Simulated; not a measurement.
All-electron atom: Og in [Rn] 5f14 6d10 7s2 7p6 (a chosen configuration; the ground configuration is not known).

Method: Dirac Kohn-Sham, PBE, spin-unpolarised, spherical densities, finite nucleus; Fermi nuclear charge, rms radius 6.14 fm (estimated from 0.836 A^(1/3) + 0.57 fm); computed with a radial shooting solver on a logarithmic mesh with Libxc functionals.

Energy parts (hartree):
part                        energy
total                  -54842.3629
kinetic                 83817.7340
electron-nucleus      -156970.6915
Hartree                 19096.1360
exchange-correlation     -785.5413

Orbitals (lengths in bohr, moments of r in powers of bohr; <r^-3> diverges for s and p1/2; r(max) is where P^2 peaks):
orbital	occ.	eigenvalue (hartree)	<r^-3>	r(max)	<1/r>	small-component weight
1s1/2	2	-8141.926	-	0.004508	214.9	2.36e-01
2s1/2	2	-1700.465	-	0.03106	58.90	5.92e-02
2p1/2	2	-1668.028	-	0.01922	60.82	6.05e-02
2p3/2	4	-1125.071	91140	0.03246	30.64	4.34e-02
3s1/2	2	-461.7756	-	0.09047	20.23	2.09e-02
3p1/2	2	-443.6588	-	0.08143	20.58	2.11e-02
3p3/2	4	-311.1359	25450	0.1069	12.58	1.60e-02
3d3/2	4	-280.5377	4629	0.08035	12.47	1.60e-02
3d5/2	6	-259.6026	2923	0.08634	11.44	1.50e-02
4s1/2	2	-135.9150	-	0.2010	8.507	8.25e-03
4p1/2	2	-126.5131	-	0.1945	8.520	8.24e-03
4p3/2	4	-88.07724	7658	0.2405	5.822	6.28e-03
4d3/2	4	-73.00096	1377	0.2265	5.654	6.04e-03
4d5/2	6	-67.20099	834.4	0.2378	5.281	5.67e-03
4f5/2	6	-47.50885	230.9	0.1928	5.076	5.30e-03
4f7/2	8	-45.77320	206.6	0.1975	4.938	5.15e-03
5s1/2	2	-37.53802	-	0.3980	3.933	3.23e-03
5p1/2	2	-33.13260	-	0.3989	3.859	3.14e-03
5p3/2	4	-21.69581	2277	0.4832	2.818	2.33e-03
5d3/2	4	-15.16299	377.0	0.4949	2.622	2.08e-03
5d5/2	6	-13.61546	223.7	0.5173	2.468	1.93e-03
6s1/2	2	-8.01658	-	0.7706	1.801	1.06e-03
6p1/2	2	-6.28279	-	0.7984	1.703	9.65e-04
5f5/2	6	-5.77365	49.34	0.5416	2.139	1.51e-03
5f7/2	8	-5.41385	43.48	0.5531	2.083	1.45e-03
6p3/2	4	-3.54908	515.0	0.9831	1.262	6.41e-04
6d3/2	4	-1.43938	64.15	1.118	1.038	4.46e-04
6d5/2	6	-1.18405	36.23	1.180	0.9671	3.95e-04
7s1/2	2	-0.99179	-	1.628	0.7322	2.26e-04
7p1/2	2	-0.53766	-	1.810	0.6270	1.66e-04
7p3/2	4	-0.20190	51.08	2.456	0.4246	7.66e-05

The highest occupied level is 7p3/2 at -5.494 eV. The density falls to 0.001 e/bohr^3 at r = 4.86 bohr. The electron density at the nucleus is 6.103e+07 e/bohr^3.

Timing: the calculation behind this needed 0.19 s of wall time on one thread (processor not recorded).
